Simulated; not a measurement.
Input (CCSD(T)/aug-cc-pVDZ):

Input:
```yaml
crystal:
  periodic: [false, false, false]
  atoms:
    - {symbol: C, position_ang: [2.54384328, -0.02186337, -0.33280936]}
    - {symbol: C, position_ang: [1.21355244, 0.72221762, -0.38227315]}
    - {symbol: C, position_ang: [0.00515770, -0.17319967, -0.11718862]}
    - {symbol: C, position_ang: [-1.31750015, 0.57387087, -0.27441969]}
    - {symbol: C, position_ang: [-2.54293315, -0.32000287, -0.11605114]}
    - {symbol: O, position_ang: [0.09676328, -0.80383387, 1.16516243]}
    - {symbol: H, position_ang: [2.58596125, -0.79484291, -1.10385043]}
    - {symbol: H, position_ang: [2.68046608, -0.51076574, 0.63179224]}
    - {symbol: H, position_ang: [3.38242610, 0.65739244, -0.49501466]}
    - {symbol: H, position_ang: [1.08671786, 1.19669990, -1.35999055]}
    - {symbol: H, position_ang: [1.21049679, 1.53575570, 0.35380144]}
    - {symbol: H, position_ang: [0.02418516, -1.01057454, -0.82242639]}
    - {symbol: H, position_ang: [-1.34693866, 1.38586263, 0.46277913]}
    - {symbol: H, position_ang: [-1.33020948, 1.05504211, -1.25700021]}
    - {symbol: H, position_ang: [-2.53934020, -0.81670221, 0.85421913]}
    - {symbol: H, position_ang: [-3.46571417, 0.25601819, -0.20320104]}
    - {symbol: H, position_ang: [-2.55984279, -1.09644206, -0.88457693]}
    - {symbol: H, position_ang: [0.08496510, -0.11290816, 1.83862055]}
basis:
  gaussian:
    orbitals: aug-cc-pVDZ
total_charge: 1
magnetization: {spin_polarized: true, initial_magnetization: 1}
correlation: {method: ccsd_t, electrons: outside_noble_gas}
```

Output:

```
Functional definition: HF
integrals: 3.04 GiB planned
2415 factors; integrals over basis functions are off by at most 6.9e-4 eV
1.20 GiB of device memory are held for the factors and their scratch space
mean field: 1.66 GiB planned
mean field evaluation 1: about -7359.7658 eV, gradient 4.1e1 eV
mean field evaluation 2: about -7359.7663 eV, gradient 4.1e1 eV
mean field evaluation 4: about -7368.6611 eV, gradient 5.1e0 eV
mean field evaluation 8: about -7370.0756 eV, gradient 3.6e0 eV
mean field evaluation 16: about -7371.3039 eV, gradient 8.3e-4 eV
mean field evaluation 32: about -7370.7607 eV, gradient 2.8e0 eV
mean field evaluation 64: about -7367.6254 eV, gradient 1.4e1 eV
mean field evaluation 96: about -7368.9375 eV, gradient 3.9e0 eV
mean field evaluation 128: about -7369.5319 eV, gradient 6.9e-2 eV
mean field evaluation 160: about -7367.9143 eV, gradient 2.3e0 eV
mean field -7371.30390090 eV, -270.8904219090 hartree, gradient 1.1e-6 eV, S^2 0.762326; 5 other end points of the search recorded, 0 dependent functions left out
determinant -7371.30390090 eV, -270.8904219090 hartree, with singles and doubles -7398.27606157 eV, -271.8816305312 hartree
determinant -7369.53209365 eV, -270.8253091934 hartree, with singles and doubles -7396.90291111 eV, -271.8311681825 hartree
6 core orbitals not correlated
reference -7371.30390090 eV, -270.8904219090 hartree; 19, 18 occupied and 221, 222 virtual orbitals, 2415 factors
second order -24.47657958 eV of doubles, -0.00000000 eV of singles
coupled cluster: 20.45 GiB planned
cycle   1  -26.87718243 eV  change    -1.0e0 eV  update   3.7e-2
cycle   2  -26.92945433 eV  change   -5.2e-2 eV  update   1.4e-2
cycle   3  -26.93899668 eV  change   -9.5e-3 eV  update   1.1e-2
cycle   4  -26.95912433 eV  change   -2.0e-2 eV  update   8.1e-3
cycle   5  -26.97960079 eV  change   -2.0e-2 eV  update   5.3e-3
cycle   6  -26.98387554 eV  change   -4.3e-3 eV  update   1.5e-3
cycle   7  -26.98697504 eV  change   -3.1e-3 eV  update   9.5e-4
cycle   8  -26.98667338 eV  change    3.0e-4 eV  update   4.3e-4
cycle   9  -26.98683270 eV  change   -1.6e-4 eV  update   3.3e-4
cycle  10  -26.98654667 eV  change    2.9e-4 eV  update   1.8e-4
cycle  11  -26.98670575 eV  change   -1.6e-4 eV  update   9.9e-5
cycle  12  -26.98666953 eV  change    3.6e-5 eV  update   3.4e-5
perturbative correction -0.92414266 eV, -0.0339616164 hartree
Total energy: -7399.21471310 eV, -271.9161253386 hartree
```

This state (charge 1, doublet) is run at the relaxed geometry of the species with charge 0 and multiplicity 1.
